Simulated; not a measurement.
Basis sets compared for FeCl naphthalocyanine (C₄₈H₂₄ClFeN₈). Total charge 0; sextet. Geometry PBE-D4/def2-SVP. The program on 11 threads of AMD EPYC 7R13 on a shared host and a whole NVIDIA H100 80GB HBM3; times are rough, and most runs start from earlier orbitals.

```xyz
82

C    -3.296    1.884   -8.218
C    -1.940    2.083   -8.593
C    -0.921    1.847   -7.683
C    -1.204    1.404   -6.357
C    -0.163    1.166   -5.413
C    -0.506    0.742   -4.140
C    -1.870    0.543   -3.763
C    -2.907    0.764   -4.654
C    -2.592    1.200   -5.973
C    -3.611    1.452   -6.938
C    -1.849    0.113   -2.365
N    -2.945   -0.156   -1.666
C    -2.948   -0.432   -0.367
N    -1.869   -0.438    0.495
C    -2.314   -0.721    1.772
N    -1.594   -0.772    2.887
C    -0.277   -0.605    2.929
N     0.583   -0.459    1.861
C     1.868   -0.292    2.335
N     2.972   -0.107    1.622
C     2.988    0.051    0.303
N     1.903    0.111   -0.550
C     2.353    0.340   -1.835
N     1.621    0.510   -2.931
C     0.296    0.426   -2.959
N    -0.541    0.055   -1.928
C     3.813    0.420   -1.827
C     4.740    0.646   -2.832
C     6.122    0.690   -2.489
C     7.128    0.915   -3.475
C     8.472    0.959   -3.133
C     8.873    0.777   -1.781
C     7.924    0.555   -0.794
C     6.533    0.504   -1.106
C     5.551    0.279   -0.098
C     4.217    0.237   -0.468
C     1.850   -0.336    3.797
C     2.852   -0.218    4.746
C     2.501   -0.300    6.124
C     3.483   -0.183    7.152
C     3.132   -0.259    8.491
C     1.775   -0.459    8.866
C     0.792   -0.578    7.896
C     1.113   -0.504    6.508
C     0.108   -0.620    5.504
C     0.486   -0.536    4.174
C    -3.763   -0.924    1.743
C    -4.683   -1.210    2.737
C    -6.058   -1.327    2.382
C    -7.058   -1.622    3.356
C    -8.394   -1.732    3.002
C    -8.795   -1.551    1.650
C    -7.852   -1.263    0.674
C    -6.468   -1.141    0.999
C    -5.493   -0.842    0.003
C    -4.165   -0.741    0.384
H    -4.098    2.073   -8.948
H    -1.701    2.426   -9.611
H     0.131    2.000   -7.972
H     0.891    1.317   -5.691
H    -3.952    0.608   -4.349
H    -4.661    1.297   -6.644
H     4.415    0.791   -3.873
H     6.815    1.055   -4.522
H     9.233    1.134   -3.909
H     9.942    0.814   -1.520
H     8.232    0.415    0.254
H     5.847    0.142    0.953
H     3.899   -0.064    4.442
H     4.533   -0.029    6.859
H     3.905   -0.166    9.269
H     1.508   -0.518    9.932
H    -0.259   -0.732    8.183
H    -0.946   -0.773    5.779
H    -4.360   -1.342    3.781
H    -6.745   -1.763    4.403
H    -9.151   -1.960    3.769
H    -9.859   -1.640    1.380
H    -8.160   -1.122   -0.374
H    -5.790   -0.692   -1.046
Fe    0.073   -0.729   -0.120
Cl    0.285   -2.885   -0.480
```

Single mean-field runs in def2-SVP, def2-TZVP are fitted with def2-universal-jkfit. At PBE-D4/def2-TZVP a quartet of charge 0 lies 0.55 eV below the sextet, each at its own geometry.

Binding counts from free atoms (C triplet, N quartet, H doublet, Fe quintet, Cl doublet) in the same basis, without a counterpoise term.

```csv
level,functions,energy (Eh),HOMO (eV),LUMO (eV),binding per atom (eV),wall time
PBE-D4/def2-SVP,953,-4000.8617,-4.60,-4.41,6.00,16 s
PBE0-D4/def2-SVP,953,-4000.9998,-5.03,-3.40,5.82,25 s
```

Problem. Estimate the rows for PBE-D4/def2-TZVP (with forces), PBE0-D4/def2-TZVP.

Solution. 
| level | functions | energy (Eh) | HOMO (eV) | LUMO (eV) | binding per atom (eV) | wall time |
| --- | --- | --- | --- | --- | --- | --- |
| PBE-D4/def2-TZVP (with forces) | 1962 | -4003.5599 | -4.63 | -4.45 | – | 36 s |
| PBE0-D4/def2-TZVP | 1962 | -4003.6823 | -5.00 | -3.40 | 5.71 | 66 s |
